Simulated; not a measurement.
Reactions of `CC[CH2][SnH3]`.

Isolated molecules relaxed with PBE0-D4/def2-TZVP; ΔE leaves out vibrations. CCSD(T)/CBS is the MP2 limit (def2-TZVPP, def2-QZVPP) plus CCSD(T) − MP2 in def2-TZVPP, frozen cores. This one scheme is used for every species, atoms too. Functionals use def2-TZVPP. Open shells (•) are unrestricted, without spin–orbit coupling. Spin–orbit coupling would lower the free atoms: a little for C; strongly for Sn. def2 core potentials past Kr. For Br, Sn outer-core shells are correlated without core-valence functions, so the limit isn't a true one: a few kJ/mol of doubt a bond, and 10 to 20 or more in all where bonds break to atoms. Scalar relativity is left out up to krypton. Each species was taken in one conformer, which may not be the lowest.

```json
{"reaction": "`CC[CH2][SnH3]` → `C[CH](C)[SnH3]`", "r2SCAN-D4 (kJ/mol)": "4", "CCSD/CBS(def2) (kJ/mol)": "5", "CCSD(T)/CBS(def2) (kJ/mol)": "4"}
{"reaction": "`CC[CH2][SnH3]` + `CO[SiH](N)[SiH3]` → `N[SiH]([SiH3])[SnH3]` + `CCCOC`", "r2SCAN-D4 (kJ/mol)": "115", "CCSD/CBS(def2) (kJ/mol)": "125", "CCSD(T)/CBS(def2) (kJ/mol)": "125"}
{"reaction": "`CC[CH2][SnH3]` → 3 C• + 10 H• + Sn•", "r2SCAN-D4 (kJ/mol)": "4801", "CCSD/CBS(def2) (kJ/mol)": "4769", "CCSD(T)/CBS(def2) (kJ/mol)": "4820"}
{"reaction": "`CC[CH2][SnH3]` + `OCS` → `SC[O][SnH3]` + propane", "r2SCAN-D4 (kJ/mol)": "-68", "CCSD/CBS(def2) (kJ/mol)": "-59", "CCSD(T)/CBS(def2) (kJ/mol)": "-60"}
{"reaction": "`CC[CH2][SnH3]` + `S=C[SiH2]Br` → `S=C[SiH2][SnH3]` + `CCCBr`", "r2SCAN-D4 (kJ/mol)": "81", "CCSD/CBS(def2) (kJ/mol)": "91", "CCSD(T)/CBS(def2) (kJ/mol)": "89"}
{"reaction": "`CC[CH2][SnH3]` + `O=CO` → `O=C[O][SnH3]` + propane", "r2SCAN-D4 (kJ/mol)": "-76", "CCSD/CBS(def2) (kJ/mol)": "-70", "CCSD(T)/CBS(def2) (kJ/mol)": "-71"}
{"reaction": "`CC[CH2][SnH3]` + HCl → `Cl[CH2][SnH3]` + ethane", "r2SCAN-D4 (kJ/mol)": "24", "CCSD/CBS(def2) (kJ/mol)": "29", "CCSD(T)/CBS(def2) (kJ/mol)": "30"}
{"reaction": "`CC[CH2][SnH3]` + CH₃NH₂ → `C[NH][SnH3]` + propane", "r2SCAN-D4 (kJ/mol)": "-13", "CCSD/CBS(def2) (kJ/mol)": "-11", "CCSD(T)/CBS(def2) (kJ/mol)": "-11"}
{"reaction": "`CC[CH2][SnH3]` → `C[CH2][SnH3]` + `[CH2]` (triplet)", "r2SCAN-D4 (kJ/mol)": "413", "CCSD/CBS(def2) (kJ/mol)": "427", "CCSD(T)/CBS(def2) (kJ/mol)": "438"}
{"reaction": "`CC[CH2][SnH3]` + H₂S → `SC[CH2][SnH3]` + CH₄", "r2SCAN-D4 (kJ/mol)": "-1", "CCSD/CBS(def2) (kJ/mol)": "4", "CCSD(T)/CBS(def2) (kJ/mol)": "2"}
```

Largest T1 diagnostic: 0.017, for `O=C[O][SnH3]`.

Wall-clock times of runs on species here (2 to 15 atoms): PBE0-D4/def2-TZVPP single point (23 runs), 0.2 to 5.5 s each on 2 to 4 threads, plus one NVIDIA H100 GPU for one of the runs; CCSD(T)/def2-QZVPP single point (6 runs), 0.95 s to 8 min each on 2 threads; MP2/def2-QZVPP single point (17 runs), 4.9 to 40 s each on 2 to 4 threads, plus one NVIDIA H100 GPU for one of the runs; PBE0-D4/def2-TZVP vibrational analysis (17 runs), 1.5 s to 3.6 min each on 2 to 4 threads. They ran on various AMD EPYC, Arm Neoverse and Intel Xeon processors (where recorded). Some hosts and some GPUs were shared with other jobs. The program was a development build.
